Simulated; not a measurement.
Species: Bk. Configuration: [Rn] 5f9 7s2.

Method: scalar-relativistic Kohn-Sham, BLYP, spin-polarised, spherical densities, finite nucleus; open shells are filled with parallel spins first (spin-orbit coupling, left out, can overturn this in heavy ions); Fermi nuclear charge, rms radius 5.82 fm (estimated from 0.836 A^(1/3) + 0.57 fm); computed with a radial shooting solver on a logarithmic mesh with Libxc functionals.

Energy parts (eV):
| part | energy |
|---|---|
| total | -872113.29 |
| kinetic | 1048830.74 |
| electron-nucleus | -2229022.61 |
| Hartree | 322262.45 |
| exchange-correlation | -14183.87 |

Orbitals (lengths in bohr, moments of r in powers of bohr; r(max) is where P^2 peaks):
orbital  occ.  eigenvalue (eV)      <r^2>    r(max)   <1/r>
1s up       1        -132068.2  0.0002247  0.007360   135.3
1s down     1        -132068.2  0.0002247  0.007360   135.3
2s up       1        -25208.81   0.003332   0.04444   31.93
2s down     1        -25208.79   0.003332   0.04444   31.93
2p up       3        -20542.59   0.003068   0.03857   25.86
2p down     3        -20542.58   0.003068   0.03857   25.86
3s up       1        -6471.571    0.02136    0.1262   11.71
3s down     1        -6470.974    0.02136    0.1262   11.71
3p up       3        -5191.955    0.02340    0.1303   10.02
3p down     3        -5191.325    0.02340    0.1303   10.02
3d up       5        -4168.158    0.01958    0.1068   9.237
3d down     5        -4167.661    0.01958    0.1068   9.237
4s up       1        -1697.873    0.09743    0.2803   5.129
4s down     1        -1697.487    0.09744    0.2803   5.128
4p up       3        -1280.619     0.1154    0.3021   4.448
4p down     3        -1280.298     0.1154    0.3021   4.448
4d up       5        -891.1326     0.1251    0.3047   4.016
4d down     5        -890.7749     0.1250    0.3047   4.016
4f up       7        -489.8332     0.1203    0.2618   3.677
4f down     7        -489.2617     0.1202    0.2619   3.677
5s up       1        -385.1985     0.4045    0.5745   2.353
5s down     1        -383.3386     0.4031    0.5738   2.358
5p up       3        -253.0256     0.5192    0.6411   2.012
5p down     3        -250.6312     0.5172    0.6401   2.017
5d up       5        -122.2377     0.7086    0.7181   1.683
5d down     5        -119.4138     0.7064    0.7164   1.687
5f up       7          -4.4346      1.913    0.8976   1.101
5f down     2          -1.7981      2.237    0.8979   1.071
6s up       1         -55.1137      1.965     1.210  0.9994
6s down     1         -52.5759      1.997     1.214  0.9905
6p up       3         -24.2908      3.181     1.466  0.7712
6p down     3         -22.4998      3.300     1.479  0.7566
6d up       0          -0.9754      17.94     2.378  0.3647
6d down     0          -0.6058      24.17     2.577  0.3241
7s up       1          -3.9425      17.70     3.278  0.3173
7s down     1          -3.7227      18.64     3.361  0.3087

The highest occupied level is 5f down at -1.798 eV. The electron density at the nucleus is 1.055e+07 e/bohr^3 (large components only). The spin density at the nucleus is -0.58 e/bohr^3 (1s 0.05, 2s -2.44, 3s -17.92, 4s 17.11, 5s -65.93, 6s 53.83, 7s 14.72). The density falls to 0.001 e/bohr^3 at r = 5.11 bohr. Summed over all electrons, <r^2> = 92.83 bohr^2, which gives a Langevin (diamagnetic) susceptibility term of -73.5 x 10^-6 cm^3/mol. Spin moment in Bohr magnetons: 5. For comparison, the ionisation energy in NIST's Atomic Spectra Database is 6.198 eV (measured). In exact Kohn-Sham theory the highest level is minus the ionisation energy, but local and semilocal functionals leave it too shallow, through self-interaction and a potential that decays too fast; potentials with the right tail come closer.

The calculation behind this needed 0.39 s of wall time on one thread (processor not recorded).
